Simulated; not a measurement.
Values are calculated unless marked as measured or tabulated.
The phosphorus ion P2+, 13 electrons, occupied as [Ne] 3s2 3p1. Level of theory: Dirac Kohn-Sham, Wu-Cohen GGA, spin-unpolarised, spherical densities, point nucleus; open shells fill j = l - 1/2 first (a radial shooting solver on a logarithmic mesh with Libxc functionals).

Unscreened Slater integrals over Kohn-Sham orbitals (eV). Large and small components are both included. Empty in this configuration: 3p3/2.

integral,value
"F0(3p1/2,3p1/2)",12.513
"F0(3p1/2,3s1/2)",13.220
"G1(3p1/2,3s1/2)",8.8125
"F0(3p1/2,2p3/2)",16.953
"G2(3p1/2,2p3/2)",1.1638
"F0(3p1/2,2p1/2)",16.962
"G0(3p1/2,2p1/2)",1.1863
"F0(3p1/2,3p3/2)",12.496
"G2(3p1/2,3p3/2)",6.3896
"F0(3s1/2,3s1/2)",14.070
"F0(3s1/2,2p3/2)",18.639
"G1(3s1/2,2p3/2)",1.4037
"F0(3s1/2,2p1/2)",18.648
"G1(3s1/2,2p1/2)",1.4025
"F0(3s1/2,3p3/2)",13.199
"G1(3s1/2,3p3/2)",8.7919
"F0(2p3/2,2p3/2)",51.566
"F2(2p3/2,2p3/2)",23.755
"F0(2p3/2,2p1/2)",51.687
"G2(2p3/2,2p1/2)",23.769
"F0(2p3/2,3p3/2)",16.912
"F2(2p3/2,3p3/2)",2.8714
"G0(2p3/2,3p3/2)",1.1825
"G2(2p3/2,3p3/2)",1.1645
"F0(2p1/2,2p1/2)",51.809
"F0(2p1/2,3p3/2)",16.920
"G2(2p1/2,3p3/2)",1.1632
"F0(3p3/2,3p3/2)",12.479
"F2(3p3/2,3p3/2)",6.3822

Time and hardware: the calculation behind this took 0.06 s of wall time on one thread (processor not recorded).
